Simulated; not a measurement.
A set of 12 reactions (redistribution), with CCSD(T)/CBS values in kJ/mol:

```csv
reaction,ΔE
`[F][SnH2][GeH3]` + `C[SiH2]Br` → `C[SiH2][GeH3]` + `[F][SnH2][Br]`,23.5
`C[S][Cd][SH]` + `CN(C)BN` → `C[S][Cd][N](C)C` + `NBS`,149.8
`C[SiH2]N[SiH2]F` + `B[Si](O)([SiH3])Cl` → `C[SiH2]N[SiH2]Cl` + `B[Si](O)(F)[SiH3]`,0.8
`[F][SnH2][GeH3]` + `C[SiH2][SiH](F)F` → `C[SiH2][SnH2][F]` + `F[SiH](F)[GeH3]`,1.9
`[F][SnH2][GeH3]` + `[CH3][SnH2][N]=C=O` → `[CH3][SnH2][GeH3]` + `O=C=[N][SnH2][F]`,4.0
`[F][SnH2][GeH3]` + `[CH3][Ge]([OH])([F])[Cl]` → `[OH][Ge]([F])([Cl])[GeH3]` + `[CH3][SnH2][F]`,29.2
`[F][SnH2][GeH3]` + `CC(C)O[SiH](F)F` → `CC(C)[O][SnH2][F]` + `F[SiH](F)[GeH3]`,132.8
`C[S][Cd][SH]` + `[F][GeH2][Cl]` → `[F][Cd][SH]` + `C[S][GeH2][Cl]`,46.4
`C[SiH2]N[SiH2]F` + `CO[SiH2]Br` → `CO[SiH2]N[SiH2]F` + `C[SiH2]Br`,-5.3
`[F][SnH2][GeH3]` + `C[SiH2]Cl` → `[F][SnH]([Cl])[GeH3]` + `C[SiH3]`,-0.8
`[F][SnH2][GeH3]` + `N[SiH3]` → `[NH2][SnH2][F]` + `[SiH3][GeH3]`,61.6
`[F][SnH2][GeH3]` + `[NH2][GaH][OH]` → `[OH][GaH][GeH3]` + `[NH2][SnH2][F]`,44.4
```

Program: an electronic-structure code. Geometries: PBE0-D4/def2-TZVP. ΔE: electronic, gas phase. CCSD(T)/CBS adds triple-zeta CCSD(T) − MP2 to the extrapolated MP2 energy (def2 sets, frozen cores). This one scheme is used for every species. Functionals use def2-TZVPP. Elements past krypton have def2 core potentials. For Br, Cd, Ga, Ge, Sn outer-core shells are correlated without core-valence functions, which leaves a few kJ/mol of doubt a bond. Scalar relativity is left out up to krypton. One conformer a species, not always the lowest. Close contacts that the SMILES don't draw, and that count in the energies: Cl···B 2.33 Å in `B[Si](O)([SiH3])Cl`.

(1) Give the mean, mean absolute and largest difference (level minus CCSD(T)/CBS, kJ/mol) for: r2SCAN-D4, PBE0-D4, ωB97X-V, ωB97M-V, PBE, r2SCAN, PBE0, SCS-MP2/def2-TZVPP, CCSD(T)/def2-TZVPP, HF/def2-QZVPP, SCS-MP2/def2-QZVPP, HF/CBS(def2), MP2/CBS(def2), CCSD/CBS(def2). (Best estimate.)

The largest T1 diagnostic in the set is 0.016, for `O=C=[N][SnH2][F]` (customary mark 0.02).

CCSD(T)/CBS is a level of theory with its own doubt, and the functionals carry their triple-zeta basis error, so these figures describe this set and don't rank the functionals.

## Answers

(1) Computed: 
```tsv
level	mean	mean absolute	largest
r2SCAN-D4	0.2	2.3	9.9
PBE0-D4	0.6	1.8	8.1
ωB97X-V	-0.6	1.5	-3.0
ωB97M-V	1.8	2.6	6.1
PBE	-2.0	5.1	16.1
r2SCAN	0.3	2.4	10.0
PBE0	1.0	2.2	7.8
SCS-MP2/def2-TZVPP	0.2	2.9	-9.5
CCSD(T)/def2-TZVPP	-0.8	2.7	-8.3
HF/def2-QZVPP	4.1	10.6	-33.3
SCS-MP2/def2-QZVPP	0.7	2.2	6.3
HF/CBS(def2)	4.1	10.7	-33.3
MP2/CBS(def2)	2.0	2.6	5.5
CCSD/CBS(def2)	1.0	2.2	-6.7
```

Wall-clock times of runs on species here (4 to 15 atoms): PBE0-D4/def2-TZVPP single point (36 runs), 0.6 to 12 s each on 2 to 4 threads, plus one NVIDIA H100 GPU for 4 of the runs; B97M-V/def2-TZVPP single point (29 runs), 2 to 17 s each on 2 to 4 threads, plus one NVIDIA H100 GPU for one of the runs; MP2/def2-QZVPP single point (32 runs), 3.3 to 37 s each on 2 to 4 threads, plus one NVIDIA H100 GPU for 7 of the runs; PBE0-D4/def2-TZVP vibrational analysis (29 runs), 13 s to 4.1 min each on 2 to 4 threads, plus one NVIDIA H100 GPU for 4 of the runs. They ran on various AMD EPYC, Arm Neoverse and Intel Xeon processors (where recorded). Some hosts and some GPUs were shared, so the times are rough. The program was a development build.
